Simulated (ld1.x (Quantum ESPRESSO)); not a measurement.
## Ce (Z = 58) PAW: all-electron and pseudo phase curves

- Element: cerium (Ce)
- Generator: ld1.x (Quantum ESPRESSO) 7.5
- Type: PAW
- Functional: PBE
- Relativity: fully relativistic
- Frozen core: [Kr] 4d10 4f1
- Valence charge: 11
- Reference configuration: 5s2 5p6 5d1 6s2 6p0
- Partial waves: 5s (bound): rcut 1.95, rcutus 2.70 bohr; 6s (bound): rcut 1.95, rcutus 2.70 bohr; 5p (bound): rcut 2.60, rcutus 3.10 bohr; 6p (bound, empty): rcut 2.60, rcutus 3.10 bohr; 5d (bound): rcut 3.35, rcutus 3.55 bohr; 5d channel at 1.1 Ry: rcut 3.35, rcutus 3.55 bohr; 5f channel at 0.15 Ry: rcut 2.85, rcutus 3.15 bohr
- Local potential: all-electron potential smoothed inside 2.80 bohr (lloc = -1)
- Core correction: Bessel-smoothed model core inside 2.48 bohr
- Augmentation charge: BESSEL, radius 1.75 bohr

Open shells are filled in proportion to 2j + 1 (rel_dist='average').

The phase is arctan(r·u′/u) with u = r·R(r), unwrapped; energies in Ry, scanned from -5 to 5 Ry. A pole is an energy at which the radial function vanishes at the test radius. The pseudo phase is shifted by a multiple of π to meet the all-electron one at the reference energy, and phase errors are pseudo minus all-electron; the curves can meet again beyond the range given. Levels narrower than the energy grid can be missing from the lists of poles.

| channel | radius (bohr) | reference energy (Ry) | poles, all-electron | poles, pseudo | unbroken range about the reference energy with phases within 0.05 rad | phase error 1 Ry above the reference energy (rad) |
| --- | --- | --- | --- | --- | --- | --- |
| s | 3.84 | -0.28 | -2.97, 0.88 | -2.97, 0.88 | below 2.6 | +0.000 |
| p1/2 | 3.84 | -0.11 | -1.82, 1.55 | -1.82, 0.85 | -0.2 to 0.0 | -0.178 |
| p3/2 | 3.84 | -0.10 | -1.61, 1.71 | -1.61, -0.67, 1.28 | -0.6 to 0.2 | -0.080 |
| d3/2 | 3.84 | -0.23 | 0.04, 3.10 | 0.04, 2.74 | below 2.8 | -0.001 |
| d5/2 | 3.84 | -0.22 | 0.07, 3.15 | 0.12, 0.68, 2.42 | below 0.3 | -3.251 |
| f5/2 | 3.84 | 0.15 | -0.40, 1.92 | 1.03, 4.70 | -0.3 to 0.4 | -0.541 |
| f7/2 | 3.84 | 0.15 | -0.37, 1.93 | 0.96, 4.67 | -0.3 to 0.4 | -0.617 |

The ghost test of this file was not conclusive.

Phases in the d5/2 channel:

| E (Ry) | all-electron | pseudo |
| --- | --- | --- |
| -5.00 | 1.453 | 1.454 |
| -4.74 | 1.449 | 1.451 |
| -4.48 | 1.446 | 1.448 |
| -4.22 | 1.442 | 1.444 |
| -3.96 | 1.437 | 1.440 |
| -3.70 | 1.433 | 1.435 |
| -3.44 | 1.427 | 1.431 |
| -3.18 | 1.421 | 1.425 |
| -2.92 | 1.414 | 1.418 |
| -2.66 | 1.406 | 1.411 |
| -2.40 | 1.396 | 1.402 |
| -2.14 | 1.385 | 1.392 |
| -1.88 | 1.370 | 1.379 |
| -1.62 | 1.352 | 1.362 |
| -1.36 | 1.327 | 1.339 |
| -1.10 | 1.289 | 1.305 |
| -0.84 | 1.222 | 1.243 |
| -0.58 | 1.057 | 1.089 |
| -0.32 | 0.017 | 0.049 |
| -0.06 | -1.426 | -1.411 |
| 0.20 | -1.648 | -1.608 |
| 0.46 | -1.761 | -1.663 |
| 0.72 | -1.877 | -5.262 |
| 0.98 | -2.071 | -5.226 |
| 1.24 | -2.580 | -5.765 |
| 1.50 | -3.713 | -7.134 |
| 1.76 | -4.276 | -7.599 |
| 2.02 | -4.473 | -7.749 |
| 2.28 | -4.569 | -7.825 |
| 2.54 | -4.628 | -7.875 |
| 2.80 | -4.670 | -7.915 |
| 3.06 | -4.703 | -7.950 |
| 3.32 | -4.731 | -7.986 |
| 3.58 | -4.758 | -8.025 |
| 3.84 | -4.787 | -8.073 |
| 4.10 | -4.820 | -8.136 |
| 4.36 | -4.862 | -8.230 |
| 4.62 | -4.924 | -8.388 |
| 4.88 | -5.037 | -8.697 |

Timing: the run behind this took 2.7 s (wall time) on one thread (processor not recorded).
